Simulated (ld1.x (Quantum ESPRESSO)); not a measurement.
What one change does to a pseudopotential (astatine (At), TM)

```
Element                 : astatine
Generator               : ld1.x (Quantum ESPRESSO) 7.5
Type                    : norm-conserving Troullier–Martins (Kleinman–Bylander form)
Functional              : PBE
Relativity              : scalar-relativistic
Frozen core             : [Xe] 4f14 5d10
Valence charge          : 7
Reference configuration : 6s2 6p5
Partial waves           : 6s (bound): rc 1.35 bohr; 6p (bound): rc 1.95 bohr; 6d channel at -0.05 Ry: rc 1.70 bohr
Local potential         : all-electron potential smoothed inside 1.25 bohr (lloc = -1)
Core correction         : none
```

Change: functional Wu–Cohen.

Cutoffs: the cutoffs (Ry, on a coarse ladder) from which the occupation-weighted sum of valence levels, in a spherical-Bessel basis at the reference potential, stays within 10 and 1 mRy of its value at 400 Ry; they do not see the model core or the augmentation charge, which bear on the density cutoff. Errors are all-electron minus pseudo energies relative to the spin-unpolarised reference configuration.

Q: What does the change do?

A: The potential gets neither clearly harder nor softer (100 Ry and 200 Ry → 100 Ry and 200 Ry); both files keep a bound ghost (d, p, s); of the 7 tests that both files solve, the error grows in 1 and shrinks in 2 by more than 15 % and 0.3 meV (median size 7.0 → 6.6 meV).

```csv
quantity,base,changed
"cutoff, loose",100 Ry,100 Ry
"cutoff, tight",200 Ry,200 Ry
bound ghosts,"s, d, p","s, d, p"
"error for 6s2 6p4, meV [ΔE 10.48 → 10.52 eV]",-7.0,-6.6
"error for 6s2 6p3, meV [ΔE 29.19 → 29.30 eV]",-27,-22
"error for 6s2 6p2, meV [ΔE 56.81 → 57.02 eV]",-64,-47
"error for 6s2 6p5.3, meV [ΔE -1.68 → -1.68 eV]",+0.7,+0.5
"error for 6s2 6p4.5, meV [ΔE 4.27 → 4.28 eV]",-2.4,-2.5
"error for 6s1 6p6, meV [ΔE 12.87 → 12.90 eV]",+13,+13
"error for 6s1 6p5, meV [ΔE 24.02 → 24.10 eV]",+5.5,+6.4
s: phases at 2.15 bohr within 0.05 rad from the reference energy up to (Ry; the scan ends near 5),2.8,2.9
p: phases at 2.15 bohr within 0.05 rad from the reference energy up to (Ry; the scan ends near 5),4.0,4.1
d: phases at 2.15 bohr within 0.05 rad from the reference energy up to (Ry; the scan ends near 5),1.2,1.1
```

 A true bound ghost makes a file unfit for plane-wave use even where its test errors are small: the radial tests pick states by their node count and pass the ghost by.

Cost: two timed runs behind this took 1.4 s of wall time each, on one thread (processor not recorded).
